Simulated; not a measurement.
Reactions of `BB[SiH2]F`.

Calculated with an electronic-structure code (gas phase, PBE0-D4/def2-TZVP geometries, no zero-point term in ΔE). CBS: MP2 limit from def2 TZ/QZ plus the TZ coupled-cluster correction, frozen cores. This one scheme is used for every species. Functionals use def2-TZVPP. For Ga, Se outer-core shells are correlated without core-valence functions, which leaves a few kJ/mol of doubt a bond. Scalar relativity is left out up to krypton. One conformer a species, not always the lowest.

```
                                                           reaction  MP2/CBS(def2) (kJ/mol)  ωB97X-V (kJ/mol)  ωB97M-V (kJ/mol)  r2SCAN-D4 (kJ/mol)  CCSD(T)/CBS(def2) (kJ/mol)
                          `BB[SiH2]F` + `BCS` → `BCS[SiH2]F` + `BB`                     -85               -72               -74                 -70                         -74
                `BB[SiH2]F` + `CN[SiH3]` → `BCN[SiH3]` + `B[SiH2]F`                       9                16                15                  26                          14
             `BB[SiH2]F` + `CC(O)[SeH]` → `B[Se]C(C)O` + `B[SiH2]F`                    -106               -87               -88                 -88                         -98
  `BB[SiH2]F` + `[BH2][GaH][CH3]` → `[BH2][GaH][CH2][SiH2]F` + `BB`                     -38               -28               -34                 -26                         -29
            `BB[SiH2]F` + `C=C[SiH2]O` → `C=C[SiH2]O[SiH2]F` + `BB`                    -145              -134              -137                -128                        -138
`BB[SiH2]F` + `C[SiH](C)O[SiH3]` → `BO[SiH](C)C` + `F[SiH2]B[SiH3]`                      -7               -10                -9                  -6                         -11
            `BB[SiH2]F` + `OCOC[SiH3]` → `F[SiH2]BC[SiH3]` + `BOCO`                    -269              -244              -253                -244                        -256
```

Largest T1 diagnostic: 0.014, for `BB[SiH2]F`.

Wall times of runs on species here (6 to 15 atoms): PBE0-D4/def2-TZVPP single point (19 runs), 0.75 to 7 s each on 2 to 4 threads, plus one NVIDIA H100 GPU for 2 of the runs; CCSD(T)/def2-TZVPP single point (19 runs), 2.3 s to 6.7 min each on 2 to 4 threads, plus one NVIDIA H100 GPU for 3 of the runs. They ran on various AMD EPYC, Arm Neoverse and Intel Xeon processors (where recorded). Some hosts and some GPUs were shared, so the times are rough. The program was a development build.
